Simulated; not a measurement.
Reactions of C₂H₉BOSi (`CCBO[SiH3]`).

Computed with an electronic-structure code on PBE0-D4/def2-TZVP structures; ΔE is electronic, products minus reactants. CCSD(T)/CBS is the MP2 limit (def2-TZVPP, def2-QZVPP) plus CCSD(T) − MP2 in def2-TZVPP, frozen cores. This one scheme is used for every species. Functionals use def2-TZVPP. Each species was taken in one conformer, which may not be the lowest.

| reaction | ωB97M-V (kJ/mol) | PBE-D4 (kJ/mol) |
| --- | --- | --- |
| `CCBO[SiH3]` + H₂ → `BO[SiH3]` + `CC` | -16 | -12 |
| `CCBO[SiH3]` → `BOC[SiH2]C` | 142 | 129 |
| `CCBO[SiH3]` + `[CH3][AlH2]` → `CC[BH][AlH][CH3]` + `O[SiH3]` | 187 | 169 |
| `CCBO[SiH3]` + `OB(Cl)CF` → `FCB(Cl)O[SiH3]` + `CCBO` | -14 | -15 |
| `CCBO[SiH3]` + NH₃ → `NBO[SiH3]` + `CC` | -125 | -123 |
| `CCBO[SiH3]` + CH₃NH₂ → `CCBNC` + `O[SiH3]` | -11 | -18 |
| `CCBO[SiH3]` → `B[SiH](C)CO` | 326 | 301 |
| `CCBO[SiH3]` + `NCO[SiH3]` → `[SiH3]BO[SiH3]` + `CCOCN` | 182 | 160 |
| `CCBO[SiH3]` → `BC(O)[SiH2]C` | 271 | 248 |
| `CCBO[SiH3]` + `[SiH3]S` → `CCBS[SiH3]` + `O[SiH3]` | 52 | 40 |

(1) Give the CCSD(T)/CBS values in the same order. (An estimate is asked.)

Largest T1 diagnostic: 0.014, for `[SiH3]BO[SiH3]`.

Answers

(1) Computed: -17, 147, 179, -15, -121, -12, 326, 180, 278, 48 kJ/mol.

Wall times of runs on species here (2 to 15 atoms): PBE-D4/def2-TZVPP single point (22 runs), 0.1 to 6.5 s each on 2 to 4 threads; CCSD(T)/def2-QZVPP single point (4 runs), 0.15 s to 6.2 min each on 2 threads. They ran on various AMD EPYC and Arm Neoverse processors (where recorded). Some hosts were shared, so the times are rough. The program was a development build.
